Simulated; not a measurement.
Consider the redistribution: `N[AsH]S` + `[CH3][AlH][CH2][TeH]` → `N[AsH][TeH]` + `[CH3][AlH][CH2]S`.

Gas-phase electronic energies from the program, PBE0-D4/def2-TZVP geometries. CBS: MP2 limit from def2 TZ/QZ plus the TZ coupled-cluster correction, frozen cores. DFT in def2-TZVPP. B3LYP here is the variant with VWN-RPA as its local correlation; programs differ in this. Elements past krypton have def2 core potentials. For As, Te outer-core shells are correlated without core-valence functions, which leaves a few kJ/mol of doubt a bond. Scalar relativity is left out up to krypton. One conformer a species, not always the lowest. Close contacts that the SMILES don't draw, and that count in the energies: Te···Al 2.86 Å in `[CH3][AlH][CH2][TeH]`; S···Al 2.50 Å in `[CH3][AlH][CH2]S`.

`N[AsH]S`:

```xyz
7

N    -0.033    0.733   -0.995
As   -0.823   -0.196    0.379
S     0.915   -1.387    1.146
H    -0.697    1.036   -1.693
H     0.601    1.479   -0.749
H    -0.609    0.800    1.522
H     0.645   -2.464    0.390
```

`[CH3][AlH][CH2][TeH]`:

Z-matrix (Å, degrees):
```
C
Al 1 1.955
H 1 1.093 2 111.8
H 1 1.093 2 112.4 3 121.5
H 1 1.096 2 110.4 3 -118.7
C 2 1.957 1 120.3 3 -137.0
Te 2 2.864 1 110.6 3 -82.3
H 2 1.589 1 123.9 3 48.2
H 6 1.091 2 118.4 1 -163.6
H 6 1.088 2 124.9 1 -16.0
H 7 1.658 2 88.1 1 -15.5
```

`N[AsH][TeH]`:

Z-matrix (Å, degrees):
```
N
As 1 1.841
H 1 1.011 2 115.3
H 1 1.011 2 111.5 3 124.7
Te 2 2.615 1 106.7 3 -43.5
H 2 1.521 1 94.1 3 50.5
H 5 1.659 2 94.8 1 63.4
```

`[CH3][AlH][CH2]S`:

Z-matrix (Å, degrees):
```
C
Al 1 1.952
H 1 1.093 2 111.7
H 1 1.095 2 110.8 3 119.1
H 1 1.094 2 112.0 3 -121.2
C 2 1.960 1 119.5 3 140.2
S 2 2.500 1 113.8 3 87.2
H 2 1.590 1 124.3 3 -43.5
H 6 1.087 2 127.2 1 155.0
H 6 1.091 2 116.9 1 6.0
H 7 1.344 2 87.4 1 -149.3
```

Question: Is it downhill or uphill in electronic energy at CCSD(T)/CBS, and by how much? (Best estimate.)

Answer: the program gave: Nearly level: ΔE = -2.5 kJ/mol.

Question: What do these levels give: r2SCAN-D4, PBE0-D4, B3LYP-D4, ωB97X-V, ωB97M-V, B2PLYP, PBE0, MP2/def2-TZVPP, CCSD(T)/def2-TZVPP, HF/def2-QZVPP, MP2/def2-QZVPP, HF/CBS(def2)? (An estimate is asked.)

Answer: the program gave: r2SCAN-D4 -13.5, PBE0-D4 -13.2, B3LYP-D4 -12.1, ωB97X-V -10.1, ωB97M-V -9.9, B2PLYP -9.6, PBE0 -14.1, MP2/def2-TZVPP -2.2, CCSD(T)/def2-TZVPP -2.7, HF/def2-QZVPP -9.9, MP2/def2-QZVPP -1.7, HF/CBS(def2) -9.8 kJ/mol.

Largest T1 diagnostic among the species: 0.012.

In def2-TZVPP, CCSD(T) changes the Hartree–Fock value by +8.1 kJ/mol (the triples alone add +0.6 kJ/mol) and MP2 changes it by +8.6 kJ/mol.

Wall-clock times of runs on species here (7 to 11 atoms): PBE0-D4/def2-TZVPP single point (4 runs), 2.8 to 5 s each on 2 to 4 threads; r2SCAN-D4/def2-TZVPP single point (4 runs), 4.9 to 8.5 s each on 2 to 4 threads; B97M-V/def2-TZVPP single point (3 runs), 8.5 to 16 s each on 2 threads; wB97M-V/def2-TZVPP single point (4 runs), 13 to 18 s each on 2 to 4 threads; PBE0-D4/def2-TZVP relaxation (4 runs), 32 to 55 s each on 2 to 4 threads; CCSD(T)/def2-TZVPP single point (4 runs), 57 s to 8 min each on 2 to 4 threads. The processor was Arm Neoverse V1. The hosts were shared, so the times are rough. The program was a development build.
